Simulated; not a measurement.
Consider the formal exchange of groups at the Se–C bond: `FC([SiH3])[SeH]` + `[Cl][GaH][Cl]` → `[Cl][Ga]([Cl])[SeH]` + `FC[SiH3]`.

Program: an electronic-structure code. Geometries: PBE0-D4/def2-TZVP. ΔE: electronic, gas phase. CCSD(T)/CBS is the MP2 limit (def2-TZVPP, def2-QZVPP) plus CCSD(T) − MP2 in def2-TZVPP, frozen cores. DFT in def2-TZVPP. B3LYP here is the variant with VWN-RPA as its local correlation; programs differ in this. For Ga, Se outer-core shells are correlated without core-valence functions, which leaves a few kJ/mol of doubt a bond. Scalar relativity is left out up to krypton. One conformer a species, not always the lowest.

| level | ΔE (kJ/mol) | difference from CCSD(T)/CBS |
| --- | --- | --- |
| PBE-D4 | -128.2 | 7.4 |
| r2SCAN-D4 | -134.1 | 1.5 |
| PBE0-D4 | -135.9 | -0.3 |
| B3LYP-D4 | -135.6 | 0.0 |
| ωB97X-V | -132.2 | 3.4 |
| ωB97M-V | -131.7 | 3.9 |
| B2PLYP | -137.9 | -2.3 |
| PBE | -129.3 | 6.3 |
| r2SCAN | -134.3 | 1.3 |
| PBE0 | -136.6 | -1.0 |
| B3LYP | -137.3 | -1.7 |
| HF/def2-TZVPP | -152.7 | -17.1 |
| MP2/def2-TZVPP | -138.4 | -2.8 |
| SCS-MP2/def2-TZVPP | -137.5 | -1.9 |
| CCSD/def2-TZVPP | -138.6 | -3.0 |
| CCSD(T)/def2-TZVPP | -135.9 | -0.3 |
| HF/def2-QZVPP | -150.8 | -15.2 |
| MP2/def2-QZVPP | -137.5 | -1.9 |
| SCS-MP2/def2-QZVPP | -136.5 | -0.9 |
| HF/CBS(def2) | -150.5 | -14.9 |
| MP2/CBS(def2) | -138.1 | -2.5 |
| CCSD/CBS(def2) | -138.3 | -2.7 |
| CCSD(T)/CBS | -135.6 | 0 |

Largest T1 diagnostic among the species: 0.011.

In def2-TZVPP, CCSD(T) changes the Hartree–Fock value by +16.8 kJ/mol (the triples alone add +2.7 kJ/mol) and MP2 changes it by +14.3 kJ/mol. From PBE to PBE0 (25 % exact exchange), in def2-TZVPP and without D4, ΔE moves by −7.3 kJ/mol.

CCSD(T)/CBS has its own doubt, a few kJ/mol and more with outer-core shells, so smaller differences from it don't rank the levels.

Wall-clock times of runs on species here (4 to 9 atoms): PBE-D4/def2-TZVPP single point (4 runs), 1.8 to 2.7 s each; B3LYP-D4/def2-TZVPP single point (4 runs), 2.2 to 4.9 s each; wB97X-V/def2-TZVPP single point (4 runs), 5.5 to 9.5 s each; wB97M-V/def2-TZVPP single point (4 runs), 7 to 14 s each; PBE0-D4/def2-TZVP relaxation (4 runs), 13 to 26 s each; PBE0-D4/def2-TZVP vibrational analysis (3 runs), 53 to 81 s each. They ran on 2 to 4 threads of Arm Neoverse V1 or Arm Neoverse V2 (where recorded). Some hosts were shared, and the program was a development build.
